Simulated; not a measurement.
**Which is lower?**

The two ends of one reaction step of CH$_{5}$AlOS, closed shell (PBE0-D4/def2-TZVP).

A:

Al1  (-0.404, -0.919, 0.371)
S2  (0.960, -0.561, -1.683)
O3  (-1.542, 0.323, -0.052)
C4  (-0.639, 0.858, 0.977)
H5  (1.036, 0.752, -1.410)
H6  (-0.413, -2.483, 0.561)
H7  (2.225, -0.800, -1.292)
H8  (-1.166, 1.112, 1.900)
H9  (-0.058, 1.719, 0.629)
(Å)

B:

```
9
angstrom
Al -0.0482 -1.2252 -0.2913
S 1.6994 -0.7115 -1.4981
O -0.7797 -0.0041 0.5989
C -0.5574 1.3625 0.7931
H 0.3134 1.7318 0.2371
H -0.6356 -2.6805 -0.2282
H 1.8341 -1.9748 -1.9373
H -0.3928 1.5674 1.8558
H -1.4332 1.9343 0.4700
```

Program: an electronic-structure code. Basis: def2-TZVPP. Cores are frozen in the correlated methods. B3LYP uses VWN-RPA correlation.

**Question.** Which structure is lower at CCSD(T), and by how much? (An estimate is asked for; the value comes from the calculation.)

**Answer.** The calculation gives: B, by 67.44 kcal/mol (electronic energy, against the other). By their contacts, A is CH₅AlOS ([SH2][AlH]1[CH2][O]1) and B is CH₅AlOS ([CH3][O][AlH][SH]).

All methods give the same order:

```
      method  E(B) − E(A) (kcal/mol)
       SPW92                  -61.08
      PBE-D4                  -61.83
     BLYP-D4                  -64.20
   r2SCAN-D4                  -65.32
      B97M-V                  -66.77
     PBE0-D4                  -66.00
    B3LYP-D4                  -67.53
  r2SCAN0-D4                  -68.20
    BHLYP-D4                  -72.06
CAM-B3LYP-D4                  -68.86
     wB97X-V                  -67.37
     wB97M-V                  -66.67
      B2PLYP                  -68.32
    PBE-QIDH                  -68.56
  RPA on PBE                  -65.53
          HF                  -78.62
         MP2                  -68.03
        CCSD                  -69.29
     CCSD(T)                  -67.44
```

No T1 diagnostic of these runs exceeds 0.015.

Labels in which every atom is bracketed show which atoms are joined, not bond orders.

For scale, one of the runs: CCSD(T)/def2-TZVPP, 216 basis functions, launched by `dft run in.yaml --threads 4 --pin off --events-out ev --progress --plain --max-ram 9574MiB`. Hardware: 4 CPU threads of an Arm Neoverse V2, shared host. Wall time 43 s; peak host memory 3 GiB.
